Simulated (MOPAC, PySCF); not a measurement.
[Nb(Cl)2(CH3)3], neutral singlet in the gas phase. 

Cartesian coordinates (Å):
```xyz
15

Nb    -0.1375    -0.0986     0.0490
Cl     0.6934    -2.2240    -0.2130
Cl    -2.3100     0.1434    -0.8026
C     -1.0470     0.3398     1.9689
H     -1.9844    -0.2505     2.0474
H     -1.2984     1.4204     2.0364
H     -0.3701     0.0731     2.8060
C      1.5267     0.8907     1.0451
H      2.4144     0.7963     0.3808
H      1.7338     0.3284     1.9827
H      1.3847     1.9610     1.2976
C      0.4166     1.3432    -1.4743
H     -0.0837     1.0516    -2.4220
H      1.5148     1.3668    -1.6276
H      0.0695     2.3587    -1.1848
```
Charge 0, multiplicity 1.

All levels are single points at this geometry (BP86-D3(BJ)/def2-SVP); Pople sets use spherical d functions. Orbital energies aren't observables, and empty levels follow the basis.

```
level                                     HOMO (eV)  LUMO (eV)  gap (eV)  dipole (D)  vertical IE, Delta-SCF (eV)
----------------------------------------  ---------  ---------  --------  ----------  ---------------------------
B3LYP-D3(BJ)/def2-TZVP in PySCF               -7.75      -3.16      4.59        1.66                            –
PBE-D3(BJ)/def2-TZVP in PySCF                 -6.68      -3.86      2.82        1.53                            –
TPSSh-D3(BJ)/def2-TZVP in PySCF               -7.28      -3.41      3.87        1.63                            –
B3LYP/6-311+G** (LANL2DZ on Nb) in PySCF      -7.90      -3.50      4.41        2.01                            –
B3LYP/6-31G* (LANL2DZ on Nb) in PySCF         -7.75      -3.32      4.42        2.30                         9.66
B3LYP/LANL2DZ in PySCF                        -7.90      -3.45      4.45        2.62                            –
BP86/6-31G* (LANL2DZ on Nb) in PySCF          -6.75      -4.09      2.67        2.16                            –
M06-2X/6-31G* (LANL2DZ on Nb) in PySCF        -9.27      -2.30      6.97        2.54                            –
PBE/6-31G* (LANL2DZ on Nb) in PySCF           -6.66      -3.98      2.68        2.17                            –
SVWN5/6-31G* (LANL2DZ on Nb) in PySCF         -6.71      -4.12      2.59        2.19                            –
HF/6-31G* (LANL2DZ on Nb) in PySCF           -11.12       0.58     11.70        2.85                            –
PM6 in MOPAC                                  -9.46      -0.51      8.95        2.23                            –
PM7 in MOPAC                                  -9.43       0.27      9.70        4.88                            –
```
